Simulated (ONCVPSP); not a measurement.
# uranium: ONCV pseudisation with PBE, scalar-relativistic reference atom.

ONCVPSP 4.0.1 was run on this input:

```
# ATOM AND REFERENCE CONFIGURATION
# atsym  z   nc   nv     iexc    psfile
  U 92.00   13    4        4      upf
#
#   n    l    f
    1    0    2.00
    2    0    2.00
    2    1    6.00
    3    0    2.00
    3    1    6.00
    3    2   10.00
    4    0    2.00
    4    1    6.00
    4    2   10.00
    4    3   14.00
    5    0    2.00
    5    1    6.00
    5    2   10.00
    5    3    3.00
    6    0    2.00
    6    1    6.00
    6    2    1.00
#
# PSEUDOPOTENTIAL AND OPTIMIZATION
# lmax
    3
#
#   l,   rc,      ep,       ncon, nbas, qcut
    0    2.50    0.00    4    8    5.30
    1    2.20    0.00    3    6    5.30
    2    2.75    0.00    5    8    3.60
    3    1.95    0.00    4    8    9.50
#
# LOCAL POTENTIAL
# lloc, lpopt,  rc(5),   dvloc0
    4    5    1.75    2.00
#
# VANDERBILT-KLEINMAN-BYLANDER PROJECTORs
# l, nproj, debl
    0    1    2.20
    1    2    3.80
    2    3    2.90
    3    2    3.20
#
# MODEL CORE CHARGE
# icmod, fcfact, rcfact
    0    0.00    0.00
#
# LOG DERIVATIVE ANALYSIS
# epsh1, epsh2, depsh
   -4.00    5.00    0.02
#
# OUTPUT GRID
# rlmax, drl
    6.00    0.01
#
# TEST CONFIGURATIONS
# ncnf
    4
# nvcnf
#   n    l    f
    5
    5    3    3.00
    6    0    2.00
    6    1    6.00
    6    2    1.00
    7    0    2.00
#
    5
    5    3    3.00
    6    0    2.00
    6    1    6.00
    6    2    1.00
    7    0    1.00
#
    4
    5    3    3.00
    6    0    2.00
    6    1    6.00
    6    2    0.00
#
    5
    5    3    3.00
    6    0    2.00
    6    1    6.00
    6    2    1.00
    7    0    1.50
#
```

Command:

```bash
oncvpsp.x < U.dat > U.out
```

Output (shortened: citation, most of the input echo, consistency checks and plot data are left out):

```
ONCVPSP  (Optimized Norm-Conservinng Vanderbilt PSeudopotential)
scalar-relativistic version 4.0.1

#   n    l    f        energy (Ha)
    1    0    2.00    -4.2674810E+03
    2    0    2.00    -7.9829342E+02
    2    1    6.00    -6.6279874E+02
    3    0    2.00    -2.0191316E+02
    3    1    6.00    -1.6432169E+02
    3    2   10.00    -1.3183442E+02
    4    0    2.00    -5.1814525E+01
    4    1    6.00    -3.9542357E+01
    4    2   10.00    -2.7230029E+01
    4    3   14.00    -1.4179679E+01
    5    0    2.00    -1.1883045E+01
    5    1    6.00    -8.0952032E+00
    5    2   10.00    -4.1175104E+00
    5    3    3.00    -6.0026365E-01
    6    0    2.00    -2.2401646E+00
    6    1    6.00    -1.3331764E+00
    6    2    1.00    -5.2111479E-01

Reference configufation results
  iterations    24
  all-electron total energy (Ha)   -2.79783721D+04

Begin loop to  construct optimized pseudo wave functions
and semi-local pseudopoentials for all angular momenta

Calculating optimized projector #   1

 for l=   0

    Fraction of norm inside rc  0.972648
    Optimizing pswf for qcut=   5.30 a_B^-1,  ecut=  14.05 Ha
    Residual kinetic energy error=  5.22D-07 Ha

    Energy error per electron        Cutoff
         Ha          eV             Ha
         0.01000     0.27211        6.63
         0.00100     0.02721        9.10
         0.00010     0.00272       10.90
         0.00001     0.00027       12.42

   Wellstate for l =  1  n =  9
     eigenvalue =   2.4668
     asymptotic potential =   2.9668
     half-point radius =  4.0727

Calculating optimized projector #   1

 for l=   1

    Fraction of norm inside rc  0.774013
    Optimizing pswf for qcut=   5.31 a_B^-1,  ecut=  14.09 Ha
    Residual kinetic energy error=  1.61D-05 Ha

    Energy error per electron        Cutoff
         Ha          eV             Ha
         0.01000     0.27211        6.67
         0.00100     0.02721       10.32
         0.00010     0.00272       12.41
         0.00001     0.00027       18.77

Calculating optimized projector #   2

 for l=   1

    Fraction of norm inside rc  0.087416
    Optimizing pswf for qcut=   5.31 a_B^-1,  ecut=  14.09 Ha
    Residual kinetic energy error=  1.98D-04 Ha

    Energy error per electron        Cutoff
         Ha          eV             Ha
         0.01000     0.27211        8.88
         0.00100     0.02721       11.98
         0.00010     0.00272       18.88
         0.00001     0.00027       35.09

   Wellstate for l =  2  n =  9
     eigenvalue =   2.3789
     asymptotic potential =   2.8789
     half-point radius =  4.7712

   Wellstate for l =  2  n = 11
     eigenvalue =   5.2789
     asymptotic potential =   5.7789
     half-point radius =  4.9121

Calculating optimized projector #   1

 for l=   2

    Fraction of norm inside rc  0.560101
    Optimizing pswf for qcut=   3.60 a_B^-1,  ecut=   6.49 Ha
    Residual kinetic energy error=  1.32D-04 Ha

    Energy error per electron        Cutoff
         Ha          eV             Ha
         0.01000     0.27211        3.45
         0.00100     0.02721        4.80
         0.00010     0.00272        9.36
         0.00001     0.00027       26.98

Calculating optimized projector #   2

 for l=   2

    Fraction of norm inside rc  0.141806
    Optimizing pswf for qcut=   3.60 a_B^-1,  ecut=   6.49 Ha
    Residual kinetic energy error=  1.19D-03 Ha

    Energy error per electron        Cutoff
         Ha          eV             Ha
         0.01000     0.27211        5.42
         0.00100     0.02721        7.64
         0.00010     0.00272       26.18
         0.00001     0.00027       34.47

Calculating optimized projector #   3

 for l=   2

    Fraction of norm inside rc  0.085580
    Optimizing pswf for qcut=   3.60 a_B^-1,  ecut=   6.49 Ha
    Residual kinetic energy error=  3.14D-01 Ha

    Energy error per electron        Cutoff
         Ha          eV             Ha
         0.01000     0.27211       10.15
         0.00100     0.02721       12.90
         0.00010     0.00272       37.32
         0.00001     0.00027       48.59

   Wellstate for l =  3  n =  7
     eigenvalue =   2.5997
     asymptotic potential =   3.0997
     half-point radius =  3.0538

Calculating optimized projector #   1

 for l=   3

    Fraction of norm inside rc  0.810408
    Optimizing pswf for qcut=   9.51 a_B^-1,  ecut=  45.22 Ha
    Residual kinetic energy error=  1.92D-07 Ha

    Energy error per electron        Cutoff
         Ha          eV             Ha
         0.01000     0.27211       27.89
         0.00100     0.02721       33.13
         0.00010     0.00272       37.14
         0.00001     0.00027       40.71

Calculating optimized projector #   2

 for l=   3

    Fraction of norm inside rc  0.174290
    Optimizing pswf for qcut=   9.51 a_B^-1,  ecut=  45.22 Ha
    Residual kinetic energy error=  4.94D-06 Ha

    Energy error per electron        Cutoff
         Ha          eV             Ha
         0.01000     0.27211       30.10
         0.00100     0.02721       36.03
         0.00010     0.00272       40.45
         0.00001     0.00027       44.11

Construct Vanderbilt / Kleinmman-Bylander projectors

B matrix Hermiticity error, ll=   1
   1   2    3.2830E-04

  Orthonormal projector coefficients  4.8510E+00  7.4536E-01

B matrix Hermiticity error, ll=   2
   1   2    1.4287E-04
   1   3    1.9576E-04
   2   3   -1.5852E-04

  Orthonormal projector coefficients  4.6733E+00  1.8179E+00  3.5770E-01

B matrix Hermiticity error, ll=   3
   1   2   -4.2617E-04

  Orthonormal projector coefficients -7.3167E+00 -2.2842E+00

Pseudoatom total energy  -50.535297

Diagnostic tests using Vanderbilt-Kleinman-Bylander pseudopotentials
  1 or more projectors used as specified by nproj input data

   l    rcore       rmatch      e in        delta e   norm test  slope test

   0   2.5048409   2.5808933  -2.2401646   0.0000006   1.0000047   0.9999954

   1   2.2091365   2.2762107  -1.3331764   0.0000104   1.0000799   1.0001057
   1   2.2091365   2.2762107   2.4668236   0.0001672   1.0002687   1.0002687

   2   2.7564355   2.8401269  -0.5211148  -0.0000001   1.0000310   1.0000364
   2   2.7564355   2.8401269   2.3788852   0.0000369   1.0002029   1.0002029
   2   2.7564355   2.8401269   5.2788852   0.0000899   1.0003089   1.0003089

   3   1.9600310   2.0195418  -0.6002636   0.0000000   1.0001421   1.0001411
   3   1.9600310   2.0195418   2.5997363   0.0000716   1.0001861   1.0001861

 Testing for bound ghosts
   n   l    E NL Schr. Eq   E Basis Diag.   E Cutoff

   1   0       -2.240164       -2.240161     30.49

   2   1       -1.333166       -1.333155     31.79

   3   2       -0.521115       -0.520824     58.28

   4   3       -0.600264       -0.599864    101.28

 Testing for highly-localized positive-energy ghosts
       l    <radius>/rc     E Basis Diag.   E Cutoff

Test configuration 0

   n   l     f        eae           eps        diff
   1   0  2.0000-4267.48099150
   2   0  2.0000 -798.29341720
   2   1  6.0000 -662.79873955
   3   0  2.0000 -201.91315867
   3   1  6.0000 -164.32168918
   3   2 10.0000 -131.83442462
   4   0  2.0000  -51.81452513
   4   1  6.0000  -39.54235726
   4   2 10.0000  -27.23002865
   4   3 14.0000  -14.17967858
   5   0  2.0000  -11.88304480
   5   1  6.0000   -8.09520317
   5   2 10.0000   -4.11751043
   5   3  3.0000   -0.60026365   -0.60026360    4.54D-08
   6   0  2.0000   -2.24016461   -2.24016399    6.23D-07
   6   1  6.0000   -1.33317638   -1.33316593    1.04D-05
   6   2  1.0000   -0.52111479   -0.52111487   -8.84D-08

    Total energies and differences
      AE_ref= -2.79783721D+04  AE_tst= -2.79783721D+04  dif=  0.00D+00
      PS_ref= -5.05352968D+01  PS_tst= -5.05352968D+01  dif=  7.11D-15
      PSP excitation error= -7.11D-15

Test configuration 1

psatom: WARNING lschvkbb convergence error n,l,iter=   2   0   2
ea(ii),et,emin,emax -5.478407E-01 -6.026248E-01 -6.026248E-01 -6.026248E-01
run_config: WARNING for fully non-local PS atom, stg. 2
 WARNING no output for configuration 2

Test configuration 2

psatom: WARNING lschvkbb convergence error n,l,iter=   2   0   2
ea(ii),et,emin,emax -5.478407E-01 -6.026248E-01 -6.026248E-01 -6.026248E-01
run_config: WARNING for fully non-local PS atom, stg. 2
 WARNING no output for configuration 3

Test configuration 3

   n   l     f        eae           eps        diff
   1   0  2.0000-4267.83523048
   2   0  2.0000 -798.64864824
   2   1  6.0000 -663.15400543
   3   0  2.0000 -202.26631960
   3   1  6.0000 -164.67481862
   3   2 10.0000 -132.18786872
   4   0  2.0000  -52.16714826
   4   1  6.0000  -39.89494555
   4   2 10.0000  -27.58261465
   4   3 14.0000  -14.53207999
   5   0  2.0000  -12.23445595
   5   1  6.0000   -8.44657538
   5   2 10.0000   -4.46929413
   5   3  3.0000   -0.94507868   -0.94426141    8.17D-04
   6   0  2.0000   -2.59001850   -2.58827773    1.74D-03
   6   1  6.0000   -1.67247671   -1.67230236    1.74D-04

    Total energies and differences
      AE_ref= -2.79783721D+04  AE_tst= -2.79777053D+04  dif=  6.67D-01
      PS_ref= -5.05352968D+01  PS_tst= -4.98681024D+01  dif=  6.67D-01
      PSP excitation error= -3.53D-04

Test configuration 4

psatom: WARNING lschvkbb convergence error n,l,iter=   2   0   2
ea(ii),et,emin,emax -5.478407E-01 -6.026248E-01 -6.026248E-01 -6.026248E-01
run_config: WARNING for fully non-local PS atom, stg. 2
 WARNING no output for configuration 5
```

The run took about 5.8 s on one core of a shared server CPU.
